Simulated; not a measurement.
Md II, configuration [Rn] 5f13 7s1.

Method: Dirac Kohn-Sham, OLYP, spin-unpolarised, spherical densities, finite nucleus; open shells fill j = l - 1/2 first; Fermi nuclear charge, rms radius 5.89 fm (estimated from 0.836 A^(1/3) + 0.57 fm); computed with a radial shooting solver on a logarithmic mesh with Libxc functionals.

Energy parts (eV):
| part | energy |
|---|---|
| total | -974763.89 |
| kinetic | 1263502.40 |
| electron-nucleus | -2580861.77 |
| Hartree | 358464.04 |
| exchange-correlation | -15868.56 |

Orbitals (lengths in bohr, moments of r in powers of bohr; <r^-3> diverges for s and p1/2; r(90%) holds 90 % of the orbital's charge):
1s1/2: occ. 2; eigenvalue (eV) -145756.9; <r> 0.01182; r(90%) 0.0221; small-component weight 1.59e-01
2s1/2: occ. 2; eigenvalue (eV) -28255.17; <r> 0.04866; r(90%) 0.0777; small-component weight 3.82e-02
2p1/2: occ. 2; eigenvalue (eV) -27382.49; <r> 0.03877; r(90%) 0.0666; small-component weight 3.85e-02
2p3/2: occ. 4; eigenvalue (eV) -21226.00; <r^-3> 49880; <r> 0.05030; r(90%) 0.0819; small-component weight 3.12e-02
3s1/2: occ. 2; eigenvalue (eV) -7342.751; <r> 0.1274; r(90%) 0.189; small-component weight 1.33e-02
3p1/2: occ. 2; eigenvalue (eV) -6932.899; <r> 0.1188; r(90%) 0.181; small-component weight 1.33e-02
3p3/2: occ. 4; eigenvalue (eV) -5479.704; <r^-3> 12900; <r> 0.1394; r(90%) 0.209; small-component weight 1.11e-02
3d3/2: occ. 4; eigenvalue (eV) -4835.148; <r^-3> 2320; <r> 0.1195; r(90%) 0.186; small-component weight 1.10e-02
3d5/2: occ. 6; eigenvalue (eV) -4557.818; <r^-3> 1680; <r> 0.1254; r(90%) 0.194; small-component weight 1.05e-02
4s1/2: occ. 2; eigenvalue (eV) -1970.917; <r> 0.2745; r(90%) 0.393; small-component weight 5.01e-03
4p1/2: occ. 2; eigenvalue (eV) -1778.732; <r> 0.2711; r(90%) 0.393; small-component weight 4.91e-03
4p3/2: occ. 4; eigenvalue (eV) -1382.119; <r^-3> 3586; <r> 0.3102; r(90%) 0.447; small-component weight 4.07e-03
4d3/2: occ. 4; eigenvalue (eV) -1078.954; <r^-3> 618.1; <r> 0.3035; r(90%) 0.449; small-component weight 3.85e-03
4d5/2: occ. 6; eigenvalue (eV) -1008.868; <r^-3> 433.8; <r> 0.3146; r(90%) 0.464; small-component weight 3.66e-03
4f5/2: occ. 6; eigenvalue (eV) -608.9322; <r^-3> 113.2; <r> 0.2967; r(90%) 0.455; small-component weight 3.32e-03
4f7/2: occ. 8; eigenvalue (eV) -589.3216; <r^-3> 104.5; <r> 0.3020; r(90%) 0.463; small-component weight 3.24e-03
5s1/2: occ. 2; eigenvalue (eV) -458.3764; <r> 0.5564; r(90%) 0.784; small-component weight 1.76e-03
5p1/2: occ. 2; eigenvalue (eV) -378.1867; <r> 0.5721; r(90%) 0.813; small-component weight 1.65e-03
5p3/2: occ. 4; eigenvalue (eV) -274.4118; <r^-3> 931.3; <r> 0.6543; r(90%) 0.930; small-component weight 1.33e-03
5d3/2: occ. 4; eigenvalue (eV) -157.1039; <r^-3> 138.0; <r> 0.7136; r(90%) 1.04; small-component weight 1.10e-03
5d5/2: occ. 6; eigenvalue (eV) -141.8084; <r^-3> 94.75; <r> 0.7417; r(90%) 1.08; small-component weight 1.03e-03
6s1/2: occ. 2; eigenvalue (eV) -68.3811; <r> 1.231; r(90%) 1.75; small-component weight 4.20e-04
6p1/2: occ. 2; eigenvalue (eV) -44.4760; <r> 1.371; r(90%) 1.98; small-component weight 3.35e-04
6p3/2: occ. 4; eigenvalue (eV) -28.7863; <r^-3> 128.1; <r> 1.658; r(90%) 2.42; small-component weight 2.25e-04
5f5/2: occ. 6; eigenvalue (eV) -13.4594; <r^-3> 13.22; <r> 1.060; r(90%) 1.70; small-component weight 5.55e-04
5f7/2: occ. 7; eigenvalue (eV) -11.2972; <r^-3> 11.69; <r> 1.104; r(90%) 1.79; small-component weight 5.22e-04
7s1/2: occ. 1; eigenvalue (eV) -9.2691; <r> 3.529; r(90%) 5.20; small-component weight 4.60e-05

The highest occupied level is 7s1/2 at -9.269 eV. For comparison, the ionisation energy in NIST's Atomic Spectra Database is 12.4 eV (semi-empirical). In exact Kohn-Sham theory the highest level is minus the ionisation energy, but local and semilocal functionals leave it too shallow, through self-interaction and a potential that decays too fast; potentials with the right tail come closer. The density falls to 0.001 e/bohr^3 at r = 4.33 bohr. The electron density at the nucleus is 1.329e+07 e/bohr^3. Summed over all electrons, <r^2> = 66.30 bohr^2, which gives a Langevin (diamagnetic) susceptibility term of -52.5 x 10^-6 cm^3/mol.

Beside tabulated values, note that spin-unpolarised runs miss the spin-polarisation part of the exchange energy of open shells.

Cost: the run behind this took 0.19 s of wall time on one thread (processor not recorded).
